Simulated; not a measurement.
Input (CCSD(T)/cc-pV(D+d)Z):
A basis named .json is the Basis Set Exchange file of that set.

Input:
```yaml
crystal:
  periodic: [false, false, false]
  atoms:
    - {symbol: O, position_ang: [0.43423239, -0.69934071, -1.18515025]}
    - {symbol: S, position_ang: [-0.28043456, 0.01828149, 0.09132429]}
    - {symbol: O, position_ang: [0.26531555, -0.57106084, 1.29921777]}
    - {symbol: O, position_ang: [-0.22585736, 1.43341129, -0.18149112]}
    - {symbol: H, position_ang: [0.69742826, -1.59658158, -0.92180003]}
basis:
  gaussian:
    orbitals: cc-pV_D+d_Z.json
magnetization: {spin_polarized: true, initial_magnetization: 1}
correlation: {method: ccsd_t, electrons: outside_noble_gas}
```

Output:

```
Functional definition: HF
integrals: 0.07 GiB planned
655 factors; integrals over basis functions are off by at most 1.1e-3 eV
mean field: 0.24 GiB planned
mean field evaluation 1: about -16937.0262 eV, gradient 3.6e1 eV
mean field evaluation 2: about -16937.1127 eV, gradient 3.6e1 eV
mean field evaluation 4: about -16942.1034 eV, gradient 3.0e0 eV
mean field evaluation 8: about -16942.1819 eV, gradient 2.2e-1 eV
mean field evaluation 16: about -16937.0268 eV, gradient 3.6e1 eV
mean field evaluation 32: about -16939.3216 eV, gradient 6.7e-1 eV
mean field -16942.18353926 eV, -622.6137612434 hartree, gradient 4.7e-6 eV, S^2 0.777335; 1 other end points of the search recorded, 0 dependent functions left out
determinant -16942.18353926 eV, -622.6137612434 hartree, with singles and doubles -16961.23406996 eV, -623.3138553335 hartree
determinant -16939.40717427 eV, -622.5117317117 hartree, with singles and doubles -16958.07383877 eV, -623.1977189796 hartree
8 core orbitals not correlated
reference -16942.18353926 eV, -622.6137612434 hartree; 13, 12 occupied and 49, 50 virtual orbitals, 655 factors
second order -18.86372041 eV of doubles, -0.00000000 eV of singles
coupled cluster: 0.31 GiB planned
cycle   1  -19.05108315 eV  change   -5.5e-4 eV  update   1.2e-3
cycle   2  -19.05113569 eV  change   -5.3e-5 eV  update   7.6e-4
cycle   3  -19.05091653 eV  change    2.2e-4 eV  update   5.1e-4
cycle   4  -19.05120101 eV  change   -2.8e-4 eV  update   1.6e-4
cycle   5  -19.05147622 eV  change   -2.8e-4 eV  update   9.2e-5
cycle   6  -19.05140874 eV  change    6.7e-5 eV  update   4.9e-5
cycle   7  -19.05139490 eV  change    1.4e-5 eV  update   1.9e-5
cycle   8  -19.05135968 eV  change    3.5e-5 eV  update   8.5e-6
cycle   9  -19.05136141 eV  change   -1.7e-6 eV  update   4.6e-6
perturbative correction -0.62437040 eV, -0.0229451890 hartree
Total energy: -16961.85927107 eV, -623.3368310507 hartree
```

It need not be the lowest isomer of its formula.
